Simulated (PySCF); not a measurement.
**How methods differ on the ionisation energy of At**

At [Xe] 4f14 5d10 6s2 6p5 (2P) → At⁺ [Xe] 4f14 5d10 6s2 6p4 (3P), as a difference of total energies. Computed with PySCF 2.14 in aug-cc-pVDZ-PP with ECP60MDF (5s4p3d, 32 functions), with scalar relativity through the core potential. Correlated levels: valence: 5s2 5p6 5d10 frozen. The calculations carry no spin-orbit coupling.

| method | ionisation energy (eV) | difference from reference (eV) |
| --- | --- | --- |
| UHF | 9.027 | -0.291 |
| B3LYP | 10.116 | +0.798 |
| BP86 | 10.152 | +0.834 |
| MP2 (valence) | 9.557 | +0.239 |
| SCS-MP2 (valence) | 9.541 | +0.223 |
| CCSD (valence) | 9.570 | +0.252 |
| CCSD(T) (valence) | 9.584 | +0.266 |

Reference: 9.318 eV (measured; NIST Atomic Spectra Database, ionization energies).

Spin-orbit coupling is strong in these open shells (close to jj coupling). The scalar numbers leave it out and a first-order estimate fails, so it can dominate the gap to the real levels.

Errors of the correlated levels include the incompleteness of this basis and the frozen core.
